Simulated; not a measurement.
Reaction (formal exchange of groups at a B–Zn bond): `C[SiH2][BH][ZnH]` + `O=CCCl` → `C[SiH2]BCl` + `O=C[CH2][ZnH]`

Isolated molecules relaxed with PBE0-D4/def2-TZVP; ΔE leaves out vibrations. CCSD(T)/CBS adds triple-zeta CCSD(T) − MP2 to the extrapolated MP2 energy (def2 sets, frozen cores). DFT in def2-TZVPP. Scalar relativity is left out up to krypton. One conformer a species, not always the lowest.

```json
{"level": "PBE0-D4", "ΔE (kJ/mol)": "-191.8"}
{"level": "ωB97M-V", "ΔE (kJ/mol)": "-190.8"}
{"level": "r2SCAN", "ΔE (kJ/mol)": "-198.8"}
{"level": "SCS-MP2/def2-TZVPP", "ΔE (kJ/mol)": "-195.9"}
```

What does CCSD(T)/CBS give? (An estimate is asked.)

The program gave: -190.9 kJ/mol. The listed levels differ from it by -0.9, 0.1, -7.9, -5.0 kJ/mol.

Largest T1 diagnostic among the species: 0.016.

In def2-TZVPP, CCSD(T) changes the Hartree–Fock value by −6.3 kJ/mol (the triples alone add −2.3 kJ/mol) and MP2 by −18.9 kJ/mol.

Wall times of runs on species here: PBE0-D4/def2-TZVP vibrational analysis (2 runs), 60 to 98 s each. They ran on 2 threads of Arm Neoverse V2 or Intel Xeon Platinum 8581C. Shared hosts; development build.
